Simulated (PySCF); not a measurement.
H$_{12}$N$_{4}$Zn (SMILES [NH3]->[Zn+2](<-[NH3])(<-[NH3])<-[NH3]), charge +2, singlet, geometry from GFN2-xTB (such geometries of metal compounds can be far from the true shape); HF/3-21G (PySCF).

This input is right and runs as meant.

PySCF was given this input:
```python
from pyscf import gto, scf

mol = gto.M(
    atom='''
Zn    0.000000   -0.000000    0.000000
N    -1.535672   -0.907015    1.023168
H    -1.284589   -1.195873    1.971919
H    -1.884817   -1.757053    0.573564
H    -2.360737   -0.313343    1.139070
N    -0.674371    0.618336   -1.841391
H     0.052957    1.034996   -2.427905
H    -1.411124    1.326533   -1.793819
H    -1.070326   -0.134826   -2.409351
N     0.668041    1.625966    1.066674
H     1.066798    1.385549    1.977610
H    -0.062398    2.312036    1.272534
H     1.401296    2.157716    0.591081
N     1.542003   -1.337287   -0.248451
H     1.894645   -1.727196    0.629174
H     2.364265   -0.937380   -0.707329
H     1.294029   -2.151159   -0.816547
''',
    basis='3-21g',
    charge=2,
    spin=0,
    verbose=5,
)

mf = scf.RHF(mol)
mf.kernel()
mf.analyze()
```

It converges to -1992.23708 Eh.

Edit:
```diff
     spin=0,
+    max_memory=4,
 )
```

**Question.** What does the program do after this edit?

**Answer.** max_memory was typed in GB, but PySCF reads MB. The program accepts it and gives the same energy as the correct input, -1992.23708 Eh, but the run takes several times longer (rough timing), since the two-electron integrals no longer fit in the allowed memory and are recomputed in each cycle.

Edit:
```diff
 ''',
-    basis='3-21g',
+    basis='6-311g**',
     charge=2,
```

**Question.** Predict the outcome of the edited job.

**Answer.** 6-311G** has no functions for one of the elements. The program stops before any SCF cycle: `pyscf.lib.exceptions.BasisNotFoundError: Basis set not found for Zn in 6-311g**`.

Edit:
```diff
     atom='''
-Zn    0.000000   -0.000000    0.000000
-N    -1.535672   -0.907015    1.023168
-H    -1.284589   -1.195873    1.971919
-H    -1.884817   -1.757053    0.573564
-H    -2.360737   -0.313343    1.139070
-N    -0.674371    0.618336   -1.841391
-H     0.052957    1.034996   -2.427905
-H    -1.411124    1.326533   -1.793819
-H    -1.070326   -0.134826   -2.409351
-N     0.668041    1.625966    1.066674
-H     1.066798    1.385549    1.977610
-H    -0.062398    2.312036    1.272534
-H     1.401296    2.157716    0.591081
-N     1.542003   -1.337287   -0.248451
-H     1.894645   -1.727196    0.629174
-H     2.364265   -0.937380   -0.707329
-H     1.294029   -2.151159   -0.816547
+Zn    0.00000000   -0.00000000    0.00000000
+N    -1.53567250   -0.90701452    1.02316825
+H    -1.28458859   -1.19587345    1.97191899
+H    -1.88481727   -1.75705256    0.57356415
+H    -2.36073738   -0.31334349    1.13907004
+N    -0,67437130    0.61833595   -1.84139149
+H     0.05295694    1.03499625   -2.42790527
+H    -1.41112412    1.32653274   -1.79381863
+H    -1.07032581   -0.13482610   -2.40935059
+N     0.66804094    1.62596606    1.06667441
+H     1.06679797    1.38554945    1.97760979
+H    -0.06239770    2.31203602    1.27253355
+H     1.40129632    2.15771587    0.59108080
+N     1.54200285   -1.33728749   -0.24845116
+H     1.89464507   -1.72719605    0.62917368
+H     2.36426521   -0.93737986   -0.70732924
+H     1.29402935   -2.15115882   -0.81654727
 ''',
```

**Question.** What happens when this is run?

**Answer.** A coordinate of atom 6 has a decimal comma. PySCF reads the comma as a separator, which puts this N atom very far from the rest. The run doesn't converge: `SCF not converged.`.

Edit:
```diff
     atom='''
-Zn    0.000000   -0.000000    0.000000
-N    -1.535672   -0.907015    1.023168
-H    -1.284589   -1.195873    1.971919
-H    -1.884817   -1.757053    0.573564
-H    -2.360737   -0.313343    1.139070
-N    -0.674371    0.618336   -1.841391
-H     0.052957    1.034996   -2.427905
-H    -1.411124    1.326533   -1.793819
-H    -1.070326   -0.134826   -2.409351
-N     0.668041    1.625966    1.066674
-H     1.066798    1.385549    1.977610
-H    -0.062398    2.312036    1.272534
-H     1.401296    2.157716    0.591081
-N     1.542003   -1.337287   -0.248451
-H     1.894645   -1.727196    0.629174
-H     2.364265   -0.937380   -0.707329
-H     1.294029   -2.151159   -0.816547
+Zn    0.00000000   -0.00000000    0.00000000
+N    -1.53567250   -0.90701452    1.02316825
+H    -1.28458859   -1.19587345    1.97191899
+H    -1.88481727   -1.75705256    0.57356415
+H    -2.36073738   -0.31334349    1.13907004
+N    -0.67437130    0.61833595
+H     0.05295694    1.03499625   -2.42790527
+H    -1.41112412    1.32653274   -1.79381863
+H    -1.07032581   -0.13482610   -2.40935059
+N     0.66804094    1.62596606    1.06667441
+H     1.06679797    1.38554945    1.97760979
+H    -0.06239770    2.31203602    1.27253355
+H     1.40129632    2.15771587    0.59108080
+N     1.54200285   -1.33728749   -0.24845116
+H     1.89464507   -1.72719605    0.62917368
+H     2.36426521   -0.93737986   -0.70732924
+H     1.29402935   -2.15115882   -0.81654727
 ''',
```

**Question.** What does the program do after this edit?

**Answer.** The z coordinate of atom 6 was lost. The program stops before any SCF cycle: `ValueError: Coordinates error in N    -0.67437130    0.61833595`.
